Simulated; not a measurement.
The nuclear charge of the dubnium ion Db2+ is varied continuously with 103 electrons held in [Rn] 5f14 6d2 7s1. All-electron calculation, Dirac Kohn-Sham, PBE, spin-unpolarised, spherical densities, point nucleus; open shells fill j = l - 1/2 first. Program: a radial shooting solver on a logarithmic mesh with Libxc functionals. By the Hellmann-Feynman theorem dE/dZ = E(electron-nucleus)/Z, the electronic potential at the nucleus.

\begin{tabular}{lrrrrr}
Z & E (hartree) & E(electron-nucleus)/Z (hartree) & HOMO & e(HOMO) (eV) & <r> HOMO (bohr) \\ \hline
104.5 & -39282.8702 & -1013.50 & 6d3/2 & -13.836 & 2.248 \\
105 & -39792.1887 & -1023.80 & 6d3/2 & -19.234 & 2.106 \\
105.5 & -40306.6903 & -1034.23 & 6d3/2 & -25.074 & 1.994 \\
106 & -40826.4449 & -1044.81 & 7s1/2 & -30.652 & 2.534 \\
\end{tabular}

The central difference of E at Z = 105 is -1023.820 hartree, to compare with the third column; the second derivative is -20.7 hartree.

Cost: 4 timed runs behind this took 0.25 to 0.26 s of wall time each, on one thread (processor not recorded).
